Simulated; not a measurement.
Reaction (formal hydrolysis of a B–Si bond): `CN[SiH2]BN` + H₂O → `NBO` + `CN[SiH3]`

Isolated molecules relaxed with PBE0-D4/def2-TZVP; ΔE leaves out vibrations. CBS: MP2 limit from def2 TZ/QZ plus the TZ coupled-cluster correction, frozen cores. This one scheme is used for every species. DFT in def2-TZVPP. HSE06 is defined as in plane-wave codes. Each species was taken in one conformer, which may not be the lowest.

`CN[SiH2]BN`:

Cartesian coordinates in Å:
```
C 0.376 0.534 2.210
N -0.124 0.404 0.855
Si 0.933 0.145 -0.501
B -0.213 -0.479 -2.037
N -1.478 -0.945 -1.713
H 1.126 -0.240 2.393
H -0.427 0.386 2.938
H 0.848 1.504 2.420
H -0.898 1.030 0.679
H 1.903 -0.903 -0.060
H 1.774 1.339 -0.849
H 0.116 -0.486 -3.190
H -2.137 -1.300 -2.387
H -1.801 -0.991 -0.758
```

H₂O:

```xyz
3

O     0.006   -0.367   -0.130
H    -0.622    0.027    0.480
H     0.616    0.340   -0.350
```

`NBO`:

Cartesian coordinates in Å:
```
N -0.069 0.989 0.397
B -0.058 -0.373 0.090
O 0.353 -0.764 -1.159
H 0.213 1.696 -0.260
H -0.358 1.341 1.291
H -0.406 -1.176 0.914
H 0.325 -1.713 -1.273
```

`CN[SiH3]`:

Z-matrix (Å, degrees):
```
C
N 1 1.447
H 1 1.093 2 109.5
H 1 1.094 2 110.9 3 -117.8
H 1 1.098 2 113.8 3 120.2
Si 2 1.716 1 123.0 3 -36.9
H 2 1.007 1 113.6 3 170.5
H 6 1.486 2 107.4 1 175.3
H 6 1.488 2 108.6 1 55.3
H 6 1.496 2 115.3 1 -64.3
```

```tsv
level	ΔE (kJ/mol)	difference from CCSD(T)/CBS
PBE-D4	-121.2	8.2
r2SCANh-D4	-136.4	-7.0
r2SCAN0-D4	-137.8	-8.4
HSE06-D4	-127.0	2.4
CAM-B3LYP-D4	-143.2	-13.8
ωB97X-V	-134.9	-5.5
ωB97M-V	-137.7	-8.3
B2PLYP	-142.1	-12.7
r2SCAN	-137.2	-7.8
LC-ωPBE	-135.8	-6.4
MP2/def2-SVP	-155.2	-25.8
CCSD/def2-SVP	-151.8	-22.4
SCS-MP2/def2-TZVPP	-140.2	-10.8
HF/def2-QZVPP	-164.4	-35.0
MP2/def2-QZVPP	-135.3	-5.9
SCS-MP2/def2-QZVPP	-139.1	-9.7
CCSD(T)/CBS	-129.4	0
```

Largest T1 diagnostic among the species: 0.012.

At CCSD(T), def2-SVP lies −19.7 kJ/mol from the extrapolated value and def2-TZVPP −2.6 kJ/mol. From BLYP to BHLYP (50 % exact exchange), in def2-TZVPP and without D4, ΔE moves by −10.7 kJ/mol.

CCSD(T)/CBS has its own doubt, a few kJ/mol and more with outer-core shells, so smaller differences from it don't rank the levels.

Wall times of runs on species here (3 to 14 atoms): PBE-D4/def2-TZVPP single point (4 runs), 0.25 to 4.6 s each; CAM-B3LYP-D4/def2-TZVPP single point (4 runs), 0.25 to 4.1 s each; r2SCANh-D4/def2-TZVPP single point (4 runs), 0.4 to 6.5 s each; B97M-V/def2-TZVPP single point (4 runs), 0.55 to 11 s each; PBE0-D4/def2-TZVP relaxation (4 runs), 0.8 to 33 s each; PBE0-D4/def2-TZVP vibrational analysis (4 runs), 0.8 s to 2.8 min each. They ran on 2 to 4 threads of Intel Xeon Platinum 8488C (where recorded). Some hosts were shared, so the times are rough. The program was a development build.
